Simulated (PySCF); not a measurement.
Calculation: TPSSh-D3(BJ)/def2-TZVP // r2SCAN-D4/def2-SVP (PySCF 2.14.0). Isolated molecules, 0 K electronic values unless said otherwise. One relaxed conformer stands for a flexible species; it need not be the lowest. 

Reference species: [Ag(CNH)(H)] (neutral, multiplicity 1).

The HOMO is -5.62 eV. The HOMO–LUMO gap comes out as 3.85 eV. The coordination number comes out as 2.

After one change: the HOMO drops by 0.67 eV; the HOMO–LUMO gap drops by 0.28 eV; the coordination number hardly moves.

Q: Name the change that produced these shifts. The new species is one of these.
A) [Ag(C2H4)(CH3)]
B) [Ag(CO)(OH)]
C) [Ag(CNH)(OH)]
D) [Ag(CNH)(CN)]

A: B, [Ag(CO)(OH)]
